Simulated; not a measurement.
Reactions of AlClFH3O4Si, SMILES `O[Si](O)(O)[O][Al]([F])[Cl]`.

Gas-phase electronic energies from the program, PBE0-D4/def2-TZVP geometries. CBS: MP2 limit from def2 TZ/QZ plus the TZ coupled-cluster correction, frozen cores. This one scheme is used for every species. For Se outer-core shells are correlated without core-valence functions, which leaves a few kJ/mol of doubt a bond. Scalar relativity is left out up to krypton. Each species was taken in one conformer, which may not be the lowest.

Order these by ΔE at CCSD(T)/CBS, lowest first. (Best estimate.)
A. `O[Si](O)(O)[O][Al]([F])[Cl]` + `CC(C)[O][AlH2]` → `O[Si](O)(O)[O][AlH2]` + `CC(C)[O][Al]([F])[Cl]`
B. `O[Si](O)(O)[O][Al]([F])[Cl]` + `BO` → `[OH][Al]([F])[Cl]` + `BO[Si](O)(O)O`
C. `O[Si](O)(O)[O][Al]([F])[Cl]` + `N=C=O` → `O=C=[N][Al]([F])[Cl]` + orthosilicic acid
D. `O[Si](O)(O)[O][Al]([F])[Cl]` + H₂Se → `O[Si](O)(O)[SeH]` + `[OH][Al]([F])[Cl]`
E. `O[Si](O)(O)[O][Al]([F])[Cl]` + `C[SiH]([AlH2])Cl` → `C[SiH](Cl)[Al]([F])[Cl]` + `O[Si](O)(O)[O][AlH2]`

E (-16.4 kJ/mol), A (-3.0 kJ/mol), C (+17.9 kJ/mol), B (+35.2 kJ/mol), D (+77.1 kJ/mol).

Largest T1 diagnostic: 0.018, for `N=C=O`.

Wall times of runs on species here: PBE0-D4/def2-TZVP vibrational analysis (13 runs), 4.5 s to 6 min each. They ran on 2 to 4 threads of various AMD EPYC and Arm Neoverse processors (where recorded), plus one NVIDIA H100 GPU for one of the runs. Some shared hosts and GPUs; development build.
